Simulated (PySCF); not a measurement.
Ga(H)2(OH)(MeCN) (C2H6GaNO), SMILES N#CC.[OH][GaH2] (of its parts, which are bonded in the computed structure), neutral, multiplicity 1.

Coordinates come from a PBE-D3(BJ)/def2-SVP optimisation. The structure was generated by enumeration; whether it is a known compound was not checked.

Computed with PBE-D3(BJ)/def2-SVP in PySCF.

Frequencies are harmonic and unscaled.

Task: Give all harmonic wavenumbers and intensities. (An estimate is asked for; the answer gives what the named calculation found.)

Result: 
```csv
mode,ν (cm⁻¹),IR (km/mol),Raman (Å⁴/amu),depolarisation,moving atoms (share of kinetic energy)
1,3,0.0,0.0,–,H 95 %
2,37,3.8,1.7,0.75,"O 39 %, N 23 %, C 22 %, H 14 %"
3,62,4.1,2.1,0.75,"N 52 %, H 22 %, C 21 %"
4,161,5.0,2.4,0.43,"C 34 %, N 33 %, Ga 16 %, O 11 %"
5,179,12.6,2.7,0.44,"Ga 31 %, N 22 %, O 21 %, C 18 %"
6,292,93.6,2.7,0.71,H 89 %
7,368,6.9,3.6,0.75,"C 51 %, H 34 %, N 15 %"
8,386,0.4,2.1,0.75,"C 52 %, N 29 %, H 19 %"
9,457,60.7,4.8,0.63,"H 80 %, N 8 %"
10,510,14.7,13.7,0.75,H 91 %
11,633,127.0,12.3,0.07,"O 69 %, Ga 20 %, H 11 %"
12,653,176.5,13.4,0.68,H 90 %
13,707,81.2,18.7,0.72,H 95 %
14,823,84.6,4.5,0.75,"H 90 %, O 8 %"
15,956,0.8,23.3,0.25,"C 52 %, N 29 %, H 19 %"
16,993,6.1,1.6,0.68,"H 65 %, C 34 %"
17,995,6.4,0.5,0.75,"H 65 %, C 34 %"
18,1329,2.5,36.3,0.47,"H 76 %, C 23 %"
19,1382,14.4,15.4,0.75,H 97 %
20,1382,14.6,15.5,0.75,H 97 %
21,1874,210.2,143.6,0.22,H 99 %
22,1911,152.8,161.3,0.17,H 99 %
23,2338,27.7,455.6,0.30,"C 62 %, N 38 %"
24,2987,0.2,259.9,0.04,H 97 %
25,3087,3.0,81.2,0.75,"H 90 %, C 10 %"
26,3088,2.3,92.0,0.75,"H 90 %, C 10 %"
27,3742,24.6,118.1,0.23,H 94 %
```
